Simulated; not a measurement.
C21H26⁺, that is [3.6]paracyclophane with one electron fewer. The state is a doublet with charge 1. Geometry PBE-D4/def2-SVP; atoms count from 1.

```
atom   x (Å)   y (Å)   z (Å)
  C1  -0.720   0.304   2.229
  C2  -1.939   0.031   1.619
  C3  -2.228  -1.272   1.112
  C4  -1.226  -2.274   1.231
  C5  -0.007  -1.995   1.841
  C6   0.271  -0.702   2.364
  C7   1.601  -0.397   2.986
  C8   2.698  -0.113   1.925
  C9   2.367   1.046   0.989
 C10   3.459   1.366  -0.036
 C11   2.968   2.243  -1.192
 C12   2.215   1.468  -2.308
 C13   0.894   0.841  -1.966
 C14  -0.248   1.644  -1.671
 C15  -1.508   1.075  -1.551
 C16  -1.703  -0.331  -1.721
 C17  -0.549  -1.139  -1.922
 C18   0.715  -0.569  -2.034
 C19  -3.083  -0.906  -1.850
 C20  -4.017  -0.718  -0.640
 C21  -3.582  -1.588   0.555
 H22  -0.521   1.310   2.631
 H23  -2.707   0.817   1.559
 H24  -1.439  -3.289   0.862
 H25   0.751  -2.788   1.938
 H26   1.927  -1.254   3.611
 H27   1.507   0.484   3.653
 H28   2.878  -1.034   1.328
 H29   3.644   0.091   2.471
 H30   1.426   0.812   0.445
 H31   2.141   1.960   1.582
 H32   3.887   0.423  -0.445
 H33   4.306   1.874   0.474
 H34   2.332   3.069  -0.804
 H35   3.831   2.733  -1.689
 H36   2.026   2.189  -3.136
 H37   2.891   0.690  -2.718
 H38  -0.131   2.736  -1.591
 H39  -2.382   1.724  -1.384
 H40  -0.674  -2.226  -2.042
 H41   1.588  -1.207  -2.239
 H42  -3.566  -0.407  -2.722
 H43  -3.018  -1.982  -2.109
 H44  -5.049  -0.997  -0.930
 H45  -4.061   0.353  -0.347
 H46  -4.334  -1.437   1.365
 H47  -3.636  -2.661   0.278
```

Single mean-field runs in def2-TZVP are fitted with def2-universal-jkfit.

Question: Estimate the Mulliken populations of the heavy atoms from the PBE0/def2-TZVP orbitals of the program.

Answer: 
```
atom  charge (e)  spin (α − β)
  C1       -0.18         -0.03
  C2       -0.17          0.07
  C3        0.23          0.17
  C4       -0.22          0.02
  C5       -0.19          0.01
  C6        0.21          0.18
  C7       -0.23         -0.01
  C8       -0.22          0.01
  C9       -0.30          0.00
 C10       -0.17          0.00
 C11       -0.19          0.02
 C12       -0.26         -0.01
 C13        0.13          0.22
 C14       -0.12         -0.02
 C15       -0.24          0.05
 C16        0.25          0.18
 C17       -0.20          0.05
 C18       -0.14         -0.01
 C19       -0.22          0.00
 C20       -0.23          0.03
 C21       -0.26          0.00
```
Mulliken values depend strongly on the basis.

Question: Where does the spin sit?

Answer: Summed by element: C 0.93, H 0.07, of 1 unpaired in all. Largest on single atoms: C13 0.22, C6 0.18, C16 0.18.

Question: And the Mayer bond orders between heavy atoms (over 0.3)?

Answer: C1–C2 1.50 (1.39 Å); C1–C6 1.29 (1.42 Å); C2–C3 1.21 (1.43 Å); C3–C4 1.28 (1.42 Å); C3–C21 0.96 (1.50 Å); C4–C5 1.49 (1.39 Å); C5–C6 1.27 (1.42 Å); C6–C7 0.93 (1.50 Å); C7–C8 0.98 (1.55 Å); C8–C9 1.02 (1.53 Å); C9–C10 1.02 (1.53 Å); C10–C11 0.99 (1.53 Å); C11–C12 0.98 (1.55 Å); C12–C13 0.95 (1.50 Å); C13–C14 1.22 (1.43 Å); C13–C18 1.27 (1.42 Å); C14–C15 1.53 (1.39 Å); C15–C16 1.21 (1.43 Å); C16–C17 1.26 (1.42 Å); C16–C19 0.97 (1.50 Å); C17–C18 1.51 (1.39 Å); C19–C20 0.97 (1.54 Å); C20–C21 0.99 (1.54 Å).
